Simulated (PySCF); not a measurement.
**Vertical excitation energies**

Compound: C₄H₂FNO₂.
SMILES with atom numbers: `[N:1]#[C:2]/[C:3](=[CH:4]/[F:5])[O:6][CH:7]=[O:8]` (hydrogens: H9 on C4; H10 on C7)

Cartesian coordinates in Å at the GFN2-xTB level; atoms count from 1:
```
atom  x, y, z in Å
N1    -0.2867    2.5472   -0.0119
C2    -0.2889    1.4023   -0.0232
C3    -0.4452   -0.0123   -0.0519
C4    -1.6891   -0.5021   -0.1401
F5    -1.9403   -1.8050   -0.1691
O6     0.6328   -0.8715    0.0043
C7     1.8672   -0.3866    0.1509
O8     2.1712    0.7589    0.2525
H9    -2.5720    0.1162   -0.1972
H10    2.5599   -1.2423    0.1631
```

Computed with PySCF 2.14.0, density-fitted response routines, TDDFT CAM-B3LYP/def2-SVPD, vertical, gas phase, core orbitals frozen in the response.

```json
{"state": "S1", "E (eV)": "5.62", "E (kJ/mol)": "543", "λ (nm)": "220.5", "f": "0.0022", "main configurations (H = HOMO, L = LUMO)": "H-1→L (55%), H-1→L+1 (34%)"}
{"state": "S2", "E (eV)": "6.08", "E (kJ/mol)": "587", "λ (nm)": "203.8", "f": "0.386", "main configurations (H = HOMO, L = LUMO)": "H→L (92%)"}
{"state": "S3", "E (eV)": "6.12", "E (kJ/mol)": "591", "λ (nm)": "202.4", "f": "0.0077", "main configurations (H = HOMO, L = LUMO)": "H→L+2 (72%)"}
{"state": "S4", "E (eV)": "6.55", "E (kJ/mol)": "632", "λ (nm)": "189.4", "f": "0.0009", "main configurations (H = HOMO, L = LUMO)": "H-1→L+1 (36%), H-1→L (30%), H-2→L (20%)"}
{"state": "S5", "E (eV)": "6.93", "E (kJ/mol)": "668", "λ (nm)": "179.0", "f": "0.016", "main configurations (H = HOMO, L = LUMO)": "H→L+1 (71%), H-1→L+2 (9%)"}
{"state": "S6", "E (eV)": "7.49", "E (kJ/mol)": "723", "λ (nm)": "165.5", "f": "0.0065", "main configurations (H = HOMO, L = LUMO)": "H→L+4 (40%), H→L+3 (29%), H→L+2 (12%)"}
{"state": "S7", "E (eV)": "7.66", "E (kJ/mol)": "739", "λ (nm)": "161.9", "f": "0.040", "main configurations (H = HOMO, L = LUMO)": "H-3→L (49%), H→L+1 (18%), H-1→L+2 (15%)"}
{"state": "S8", "E (eV)": "7.78", "E (kJ/mol)": "751", "λ (nm)": "159.4", "f": "0.0008", "main configurations (H = HOMO, L = LUMO)": "H-2→L (70%), H-1→L+1 (12%), H-1→L (8%)"}
```

Triplets, Tamm–Dancoff:

```tsv
state	E (eV)	λ (nm)	main configurations (H = HOMO, L = LUMO)
T1	3.53	351.7	H→L (90%)
T2	5.12	242.3	H-1→L+1 (43%), H-1→L (42%)
T3	5.71	217.0	H→L+2 (63%), H→L+3 (8%)
```

The lowest singlet comes at 220 nm (543 kJ/mol) in the ultraviolet; it is very weak; its leading configuration is HOMO-1→LUMO (55%). The strongest level in the table is S2 at 6.08 eV (204 nm, f = 0.386). Löwdin shares by element: HOMO carbon 45% or more, nitrogen 15%, oxygen 12% or more (atoms not listed hold the other 27%); LUMO carbon 56% or more, nitrogen 11% (atoms not listed hold the other 33%). The listed states span 2.16 eV, and the widest gap between neighbours is 0.56 eV (S5 to S6). Orbital energies (eV): HOMO-3 -12.16, HOMO-2 -12.08, HOMO-1 -10.48, HOMO -9.50, LUMO -0.83, LUMO+1 0.52, LUMO+2 0.54. Of the 8 states listed, 3 reach f = 0.01 and none stays under 0.0005. Singlets were solved by full linear response, triplets in the Tamm–Dancoff approximation.

One conformer stands for the species.

Run time: the TDDFT CAM-B3LYP/def2-SVPD run behind this (10 atoms in its input) took 56 s of wall time on one thread of Arm Neoverse N1, with a peak memory of 0.79 GiB. The host was shared, so the time is rough.
